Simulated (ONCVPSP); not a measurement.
Md: one change to an ONCV potential, before and after

| Property | Result |
| --- | --- |
| Element | Md (Z = 101) |
| Generator | ONCVPSP 4.0.1 |
| Type | optimised norm-conserving Vanderbilt (ONCV) |
| Functional | PBE |
| Relativity | scalar-relativistic |
| Frozen core | [Xe] 4f14 5d10 |
| Valence charge | 23 |
| Reference configuration | 5f13 6s2 6p6 (charge +2) |
| Partial waves | 6s: rc 2.05 bohr, ncon 3, nbas 8, qcut 7 1/bohr, 2 projectors, debl 2.7 Ha; 6p: rc 1.50 bohr, ncon 3, nbas 8, qcut 4.9 1/bohr, 1 projector; d scattering state at 0.18 Ha: rc 1.80 bohr, ncon 4, nbas 9, qcut 6.2 1/bohr, 2 projectors, debl 3.4 Ha; 5f: rc 0.95 bohr, ncon 4, nbas 8, qcut 10.6 1/bohr, 2 projectors, debl 1.8 Ha |
| Local potential | polynomial inside 0.90 bohr (lpopt 5, dvloc0 6 Ha) |
| Core correction | Teter function, fcfact 5.75, rcfact 1.7 |

In the s channel the program set the typed energies aside and used -2.832, 0.050 Ha. In the d channel the program set the typed energies aside and used 0.050, 3.450 Ha.

Change: core correction Teter function, fcfact 5.75, rcfact 1.9.

Cutoffs: the cutoffs (Ha) at which the residual kinetic energy of the hardest occupied pseudo-wave falls to 1 and 0.1 mHa per electron; they do not see the model core or the augmentation charge, which bear on the density cutoff. Errors are all-electron minus pseudo energies relative to the spin-unpolarised reference configuration.

Task: How do hardness, ghosts and transferability respond?

Result: The potential gets neither clearly harder nor softer (280 Ha and 318 Ha → 280 Ha and 318 Ha); both files keep a bound ghost (p, s); of the 3 tests that both files solve, the error grows in 2 and shrinks in 0 by more than 15 % and 0.3 meV (median size 8.2 → 18.6 meV). A model core, the more so a compact one, raises the density cutoff, which this test does not measure.

```tsv
quantity	base	changed
cutoff, loose	280 Ha	280 Ha
cutoff, tight	318 Ha	318 Ha
bound ghosts	s, p	s, p
GHOST(+) flags under 300 eV	d at 107.9 eV	d at 107.9 eV
tests with a reliable result	3 of 4	3 of 4
error for 5f13 6s2 6p6 7s2, meV [ΔE -19.59 eV]	+8.2	-26
error for 5f13 6s2 6p6 7s1, meV [ΔE -12.78 eV]	+7.0	-6.8
error for 5f12 6s2 6p6, meV [ΔE 27.96 eV]	+16	-19
s: phases at 2.09 bohr within 0.05 rad from the reference energy up to (Ha; the scan ends near 5)	to the end of the scan	to the end of the scan
p: phases at 1.52 bohr within 0.05 rad from the reference energy up to (Ha; the scan ends near 5)	2.9	2.9
d: phases at 1.83 bohr within 0.05 rad from the reference energy up to (Ha; the scan ends near 5)	n/a	n/a
f: phases at 0.96 bohr within 0.05 rad from the reference energy up to (Ha; the scan ends near 5)	to the end of the scan	to the end of the scan
rms error of d²Exc/dni dnj with the model core, mHa	4.70	6.70
```

 A true bound ghost makes a file unfit for plane-wave use even where its test errors are small: the radial tests pick states by their node count and pass the ghost by.

Of two timed runs behind this, the shorter took 7.7 s of wall time and the longer 8.3 s, on one thread (processor not recorded).
